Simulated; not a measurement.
The numbers below are computed, except where a source is named.
At, configuration [Hg] 6p5.

Level of theory: non-relativistic Kohn-Sham, PBEsol, spin-polarised, spherical densities, point nucleus; open shells are filled with parallel spins first (spin-orbit coupling, left out, can overturn this in heavy ions); relativity is left out, which matters for an element this heavy (a radial shooting solver on a logarithmic mesh with Libxc functionals).

Energy parts (eV):
part                       energy
total                  -578674.85
kinetic                 578533.94
electron-nucleus      -1375873.57
Hartree                 228984.94
exchange-correlation    -10320.16

Orbitals (lengths in bohr, moments of r in powers of bohr; r(max) is where P^2 peaks):
orbital  occ.  eigenvalue (eV)   r(max)
1s up       1        -85131.54  0.01182
1s down     1        -85131.53  0.01182
2s up       1        -14475.28  0.06410
2s down     1        -14475.28  0.06410
2p up       3        -13961.66  0.04965
2p down     3        -13961.65  0.04965
3s up       1        -3511.987   0.1742
3s down     1        -3511.977   0.1742
3p up       3        -3265.238   0.1635
3p down     3        -3265.226   0.1635
3d up       5        -2804.121   0.1280
3d down     5        -2804.110   0.1280
4s up       1        -811.7875   0.3845
4s down     1        -811.7691   0.3845
4p up       3        -701.7501   0.3823
4p down     3        -701.7303   0.3823
4d up       5        -497.7936   0.3718
4d down     5        -497.7727   0.3718
4f up       7        -219.1011   0.3232
4f down     7        -219.0788   0.3232
5s up       1        -148.3727   0.8205
5s down     1        -148.3226   0.8205
5p up       3        -109.5188   0.8564
5p down     3        -109.4653   0.8565
5d up       5         -44.6384   0.9600
5d down     5         -44.5426   0.9599
6s up       1         -15.3069    1.935
6s down     1         -14.7647    1.928
6p up       3          -7.0686    2.242
6p down     2          -6.5208    2.241

The highest occupied level is 6p down at -6.521 eV. The spin density at the nucleus is -0.3854 e/bohr^3 (1s -0.0426, 2s 0.0067, 3s 0.0098, 4s -0.0049, 5s 0.0212, 6s -0.3756). The density falls to 0.001 e/bohr^3 at r = 4.72 bohr. Virial ratio -V/T = 2.00024. The electron density at the nucleus is 4.417e+05 e/bohr^3. Spin moment in Bohr magnetons: 1. Summed over all electrons, <r^2> = 80.55 bohr^2, which gives a Langevin (diamagnetic) susceptibility term of -63.8 x 10^-6 cm^3/mol.

The calculation behind this took 0.3 s (wall time) on one thread (processor not recorded).
